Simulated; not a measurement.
Values are calculated unless marked as measured or tabulated.
Ca3+, configuration [Ne] 3s2 3p4.75 4f0.25 (fractional occupations, a model configuration).

Code: a radial shooting solver on a logarithmic mesh with Libxc functionals. Model: scalar-relativistic Kohn-Sham, PBEsol, spin-polarised, spherical densities, finite nucleus; open shells are filled with parallel spins first; Fermi nuclear charge, rms radius 3.4776 fm.

Energy parts (Ry):
| part | energy |
|---|---|
| total | -1352.94856 |
| kinetic | 1362.12089 |
| electron-nucleus | -3169.49609 |
| Hartree | 522.52527 |
| exchange-correlation | -68.09864 |

Orbitals (lengths in bohr, moments of r in powers of bohr; <r^-3> diverges for s and p1/2; r(max) is where P^2 peaks):
orbital  occ.  eigenvalue (Ry)   <r^-3>   r(max)
1s up       1        -292.8826        -  0.05033
1s down     1        -292.8527        -  0.05032
2s up       1        -33.31491        -   0.3000
2s down     1        -33.28828        -   0.3001
2p up       3        -27.50412    187.3   0.2464
2p down     3        -27.46701    187.2   0.2465
3s up       1         -6.09313        -   0.9784
3s down     1         -5.95819        -   0.9791
3p up       3         -4.64141    22.32    1.020
3p down  1.75         -4.51174    22.13    1.021
4f up    0.25         -0.74827  0.02275    4.394

The highest occupied level is 4f up at -10.181 eV. Summed over all electrons, <r^2> = 18.39 bohr^2, which gives a Langevin (diamagnetic) susceptibility term of -14.6 x 10^-6 cm^3/mol. The spin density at the nucleus is -0.1084 e/bohr^3 (1s -0.3510, 2s 0.0666, 3s 0.1760).

Timing: the calculation behind this took 0.08 s of wall time on one thread (processor not recorded).
